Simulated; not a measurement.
Reaction (atomization): `O[SiH]1CO[AsH]1` → As• + C• + 5 H• + 2 O• + Si•

Computed with an electronic-structure code on PBE0-D4/def2-TZVP structures; ΔE is electronic, products minus reactants. CCSD(T)/CBS adds triple-zeta CCSD(T) − MP2 to the extrapolated MP2 energy (def2 sets, frozen cores). This one scheme is used for every species, atoms too. DFT in def2-TZVPP. No spin–orbit coupling; open shells (•) take unrestricted orbitals. Spin–orbit coupling would lower the free atoms: a little for C, O, Si. Bonds to As are less sure, by a few kJ/mol each and by 10 to 20 or more in all where they break to atoms, as the def2 sets lack core-valence functions. Scalar relativity is left out up to krypton. Each species was taken in one conformer, which may not be the lowest.

What is ΔE at CCSD(T)/CBS? (Best estimate.)

The calculation gave: +834.3 kcal/mol.

What do these levels give: B97M-V, r2SCAN0-D4, ωB97M-V, CAM-B3LYP, HF/def2-SVP, CCSD/def2-TZVPP? (Estimate.)

Computed: B97M-V 836.9, r2SCAN0-D4 814.7, ωB97M-V 835.1, CAM-B3LYP 830.6, HF/def2-SVP 547.1, CCSD/def2-TZVPP 790.2 kcal/mol.

What do rigid-rotor, harmonic-oscillator terms from PBE0-D4/def2-TZVP frequencies (298.15 K, 1 bar) make of the CCSD(T)/CBS value? (Best estimate.)

The program gave: ΔZPE = -39.1 kcal/mol, ΔH = +805.0 kcal/mol, ΔS = 1048 J/(mol·K), ΔG = +730.3 kcal/mol. Open shells count their whole term as degenerate.

Largest T1 diagnostic among the species: 0.013.

At CCSD(T), def2-SVP lies −75.8 kcal/mol from the extrapolated value and def2-TZVPP −27.6 kcal/mol: correlation converges slowly with the basis, and small sets miss more of it in the bonded molecule than in its fragments. From r2SCAN to r2SCAN0 (25 % exact exchange), in def2-TZVPP and without D4, ΔE moves by −21.1 kcal/mol: exact exchange takes away binding that semilocal exchange gives to molecules. Leaving LDA and LC-ωPBE aside and taking each functional with its dispersion term where it has one, the values, not all of them listed here, spread over 54.3 kcal/mol, from BHLYP-D4 to PBE-D4. LDA lies +130.0 kcal/mol from PBE without D4, its usual overbinding.

For atomizations the MP2-based limit and the directly extrapolated one differ by several kJ/mol either way, and by 10 to 25 for some Ge, Se and Sn compounds, so smaller differences from it don't rank the levels.

Wall-clock times of runs on species here (10 atoms): PBE-D4/def2-TZVPP single point, 2.5 s; PBE0-D4/def2-TZVPP single point, 3.2 s; r2SCAN0-D4/def2-TZVPP single point, 5.5 s; B97M-V/def2-TZVPP single point, 10 s; PBE0-D4/def2-TZVP relaxation, 35 s; CCSD(T)/def2-TZVPP single point, 3.4 min. They ran on 4 threads of Arm Neoverse V2. The hosts were shared with other jobs. The program was a development build.
